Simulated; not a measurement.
C4H4CuO10²⁻ (relaxed from a model of cis-[Cu(H2O)2(ox)2]2-, whose bonding it doesn't keep). Charge -2, multiplicity 2. Geometry r2SCAN-D4/def2-SVP; atoms count from 1.

```xyz
19

C    -0.222   -2.458    0.941
C    -1.551   -1.929    1.595
C     0.019    1.896   -2.056
C    -1.408    2.310   -1.548
Cu   -0.692    0.100   -0.086
O     2.644   -0.255   -0.313
O     1.048    0.858    1.679
O     0.341   -1.587    0.152
O     0.217   -3.573    1.191
O    -2.201   -2.656    2.343
O    -1.838   -0.708    1.286
O     0.470    0.809   -1.499
O     0.616    2.555   -2.898
O    -1.984    3.273   -2.048
O    -1.870    1.560   -0.603
H     2.082    0.258   -0.941
H     2.035   -1.014   -0.171
H     1.700    0.512    1.019
H     0.596    0.048    1.957
```

Single mean-field runs in def2-TZVP are fitted with def2-universal-jkfit. A multiply charged anion in the gas phase is held together partly by the finite basis. In the doublet geometry the species has come apart into loosely held pieces.

**Question.** Estimate the Mulliken populations from the PBE0/def2-TZVP orbitals of the program.

**Answer.** 
| atom | charge (e) | spin (α − β) | d electrons |
| --- | --- | --- | --- |
| C1 | 0.25 | 0.00 | – |
| C2 | 0.25 | 0.00 | – |
| C3 | 0.29 | 0.00 | – |
| C4 | 0.27 | 0.00 | – |
| Cu5 | 0.33 | 0.65 | 9.50 |
| O6 | -0.71 | 0.00 | – |
| O7 | -0.64 | 0.00 | – |
| O8 | -0.48 | 0.07 | – |
| O9 | -0.41 | 0.01 | – |
| O10 | -0.42 | 0.01 | – |
| O11 | -0.37 | 0.08 | – |
| O12 | -0.48 | 0.08 | – |
| O13 | -0.42 | 0.01 | – |
| O14 | -0.43 | 0.01 | – |
| O15 | -0.38 | 0.09 | – |
| H16 | 0.35 | 0.00 | – |
| H17 | 0.35 | 0.00 | – |
| H18 | 0.33 | 0.00 | – |
| H19 | 0.31 | 0.00 | – |
Mulliken values depend strongly on the basis.

**Question.** Where does the spin sit?

**Answer.** Summed by element: C -0.01, Cu 0.65, O 0.36, H 0.00, of 1 unpaired in all. Largest on single atoms: Cu5 0.65, O15 0.09, O12 0.08.

**Question.** And the Mayer bond orders between heavy atoms (over 0.3)?

**Answer.** Cu5–O8 0.47 (1.99 Å); Cu5–O11 0.60 (1.96 Å); Cu5–O12 0.52 (1.96 Å); Cu5–O15 0.64 (1.95 Å); C1–C2 0.89 (1.57 Å); C1–O8 1.32 (1.30 Å); C1–O9 2.01 (1.22 Å); C2–O10 1.99 (1.23 Å); C2–O11 1.39 (1.29 Å); C3–C4 0.88 (1.57 Å); C3–O12 1.31 (1.30 Å); C3–O13 2.00 (1.22 Å); C4–O14 1.99 (1.23 Å); C4–O15 1.39 (1.29 Å).
